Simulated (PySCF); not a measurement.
fluoronium with 1 HF (F2H3), SMILES F.[FH2+] (of its parts, which are bonded in the computed structure), charge +1, multiplicity 1.

Geometry: ωB97X-D3(BJ)/def2-TZVP.

Computed with ωB97X/def2-TZVPD (PySCF).

Symmetry labels are those of the subgroup C2h that the program uses (full group C2h).

Task: List the valence orbital energies around the gap with their symmetry. (An estimate is asked for; the answer gives what the named calculation found.)

Result: 
| orbital | symmetry | energy (eV) |
|---|---|---|
| HOMO−7 | Ag | -46.18 |
| HOMO−6 | Bu | -45.35 |
| HOMO−5 | Ag | -29.72 |
| HOMO−4 | Bu | -27.40 |
| HOMO−3 | Ag | -25.19 |
| HOMO−2 | Au | -23.96 |
| HOMO−1 | Bu | -23.66 |
| HOMO | Bg | -23.45 |
| LUMO | Ag | -4.12 |
| LUMO+1 | Bu | -3.14 |
| LUMO+2 | Bu | -1.21 |
| LUMO+3 | Au | -1.10 |
